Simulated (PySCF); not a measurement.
C₅H₁₀N₂SSi.
SMILES with atom numbers: `[CH3:1][Si:2]([CH3:3])([CH3:4])[c:5]1[n:6][n:7][cH:8][s:9]1`

Geometry (GFN2-xTB, Å), atoms numbered from 1 in this order:
```
atom  x, y, z in Å
C1    -1.3883    1.4003   -1.0941
Si2   -0.6892   -0.0135   -0.0389
C3    -1.0807   -1.7306   -0.7690
C4    -1.2589    0.0820    1.7779
C5     1.1987    0.1611   -0.0306
N6     1.8590    1.0797   -0.6389
N7     3.1743    1.0114   -0.4977
C8     3.5557    0.0278    0.2302
S9     2.2559   -0.9478    0.8342
H10   -1.1105    2.3671   -0.6874
H11   -1.0097    1.3553   -2.1099
H12   -2.4720    1.3544   -1.1383
H13   -0.6857   -1.8328   -1.7758
H14   -0.6519   -2.5256   -0.1650
H15   -2.1523   -1.8973   -0.8186
H16   -0.8310   -0.7220    2.3706
H17   -2.3392    0.0054    1.8517
H18   -0.9644    1.0215    2.2369
H19    4.5805   -0.1872    0.4554
```

NICS = −σ at a ghost point: NICS(0) at the centroid of the ring atoms, NICS(1) 1 Å to either side along the normal of their mean plane, zz for the tensor component along that normal. Level: GIAO PBE0/pcSseg-1 (PySCF, non-relativistic, gas phase) on the GFN2-xTB geometry, one conformer.

Ring bond lengths (Å), with Mayer bond orders in brackets: C5–N6 1.285 (1.64), N6–N7 1.325 (1.20), N7–C8 1.282 (1.67), C8–S9 1.734 (1.15), S9–C5 1.759 (1.10).

Task: Give the NICS values of each ring in ppm.

Result: 
| ring | type | NICS(0) | NICS(1), two faces | NICS(1)zz, two faces | rms pucker (Å) | centre to ring atoms, mean (Å) |
| --- | --- | --- | --- | --- | --- | --- |
| C5–N6–N7–C8–S9 | 5-membered ring with 2 N and S; formal bonds all aromatic | -13.8 | -13.6 / -13.6 | -31.9 / -31.9 | 0.00 | 1.25 |

Task: What do they say, and how far can they be read as aromaticity?

Result: 
- C5–N6–N7–C8–S9: mean NICS(1)zz -31.9 ppm, shielded. For a flat ring without four-coordinate atoms the NICS criterion counts such a value as aromatic.

Task: How equal are the bonds by HOMA? HOMA = 1 − mean of α(R − Ropt)² over the ring bonds, with Krygowski's 1993 parameters (CN: Ropt 1.334 Å, α 93.52 Å⁻²; CS: Ropt 1.677 Å, α 94.09 Å⁻²; NN: Ropt 1.309 Å, α 130.33 Å⁻²).

Result: 
- C5–N6–N7–C8–S9: HOMA 0.71; the largest term is that of S9–C5, α(R − Ropt)² = 0.64. The geometric and the magnetic index point the same way.

Task: What field does 1 T along the ring normal induce along that normal at the first NICS(1) probe listed for ring C5–N6–N7–C8–S9, 1 Å off the ring?

Result: NICSzz × B0 = -31.9 ppm × 1 T = -32 μT, against the applied field.

Task: What are the shieldings of the ring atoms and their hydrogens in the same run (means over atoms taken as equivalent)?

Result: 
```
atoms                          environment  σ isotropic (ppm)  principal values of the symmetric part, first atom (ppm)
   C5          substituted aromatic carbon               13.4                                        -36.5, -19.8, 96.6
   N6               pyridine-type nitrogen             -146.5                                     -457.0, -134.0, 151.5
   N7               pyridine-type nitrogen             -139.8                                     -449.7, -114.1, 144.4
   C8  aromatic CH next to a ring nitrogen               31.1                                        -55.4, 42.9, 105.9
   S9                thiophene-type sulfur              179.2                                       -98.5, 239.8, 396.4
  H19                    aromatic hydrogen              22.94                                          20.0, 21.0, 27.8
```

The PBE0/pcSseg-1 NMR shielding run behind this (19 atoms in its input) took 52 s on one thread (processor not recorded).
